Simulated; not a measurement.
`OC(=S)[TeH]` + NH₃ → `NC(O)=S` + H₂Te  (substitution at a C–Te bond)

Program: an electronic-structure code. Geometries: PBE0-D4/def2-TZVP. ΔE: electronic, gas phase. CBS: MP2 limit from def2 TZ/QZ plus the TZ coupled-cluster correction, frozen cores. This one scheme is used for every species. Functionals use def2-TZVPP. Elements past krypton have def2 core potentials. For Te outer-core shells are correlated without core-valence functions, which leaves a few kJ/mol of doubt a bond. One conformer a species, not always the lowest.

```json
{"level": "r2SCAN-D4", "ΔE (eV)": "-0.76"}
{"level": "r2SCANh-D4", "ΔE (eV)": "-0.81"}
{"level": "BHLYP-D4", "ΔE (eV)": "-0.90"}
{"level": "PBE-QIDH", "ΔE (eV)": "-0.83"}
{"level": "PBE", "ΔE (eV)": "-0.70"}
{"level": "PBE0", "ΔE (eV)": "-0.86"}
{"level": "HF/def2-SVP", "ΔE (eV)": "-1.46"}
{"level": "HF/CBS(def2)", "ΔE (eV)": "-1.16"}
```

(1) What does CCSD(T)/CBS give? (Estimate.)

(2) What do rigid-rotor, harmonic-oscillator terms from PBE0-D4/def2-TZVP frequencies (298.15 K, 1 bar) make of the CCSD(T)/CBS value? (Best estimate.)

Largest T1 diagnostic among the species: 0.016.

Results:

(1) The program gave: -0.63 eV. The listed levels differ from it by -0.13, -0.18, -0.27, -0.20, -0.07, -0.23, -0.83, -0.53 eV.

(2) The program gave: ΔZPE = -0.02 eV, ΔH = -0.68 eV, ΔS = -12 J/(mol·K), ΔG = -0.65 eV.

Leaving LDA and LC-ωPBE aside and taking each functional with its dispersion term where it has one, the values, not all of them listed here, spread over 0.31 eV, from CAM-B3LYP-D4 to BLYP-D4. LDA lies −0.19 eV from PBE without D4. At CCSD(T), def2-SVP lies −0.38 eV from the extrapolated value and def2-TZVPP −0.08 eV.

CCSD(T)/CBS has its own doubt, a few kJ/mol and more with outer-core shells, so smaller differences from it don't rank the levels.

Wall-clock times of runs on species here (3 to 7 atoms): BLYP-D4/def2-TZVPP single point (4 runs), 0.25 to 2.4 s each; PBE0-D4/def2-TZVPP single point (4 runs), 0.25 to 3.6 s each; BHLYP-D4/def2-TZVPP single point (4 runs), 0.3 to 4.5 s each; r2SCANh-D4/def2-TZVPP single point (4 runs), 0.5 to 6.5 s each; PBE0-D4/def2-TZVP relaxation (4 runs), 1.4 to 81 s each; PBE0-D4/def2-TZVP vibrational analysis (4 runs), 1.5 s to 1.9 min each. They ran on 2 threads of AMD EPYC 7R13 or Arm Neoverse V1 (where recorded). Some hosts were shared, and the program was a development build.
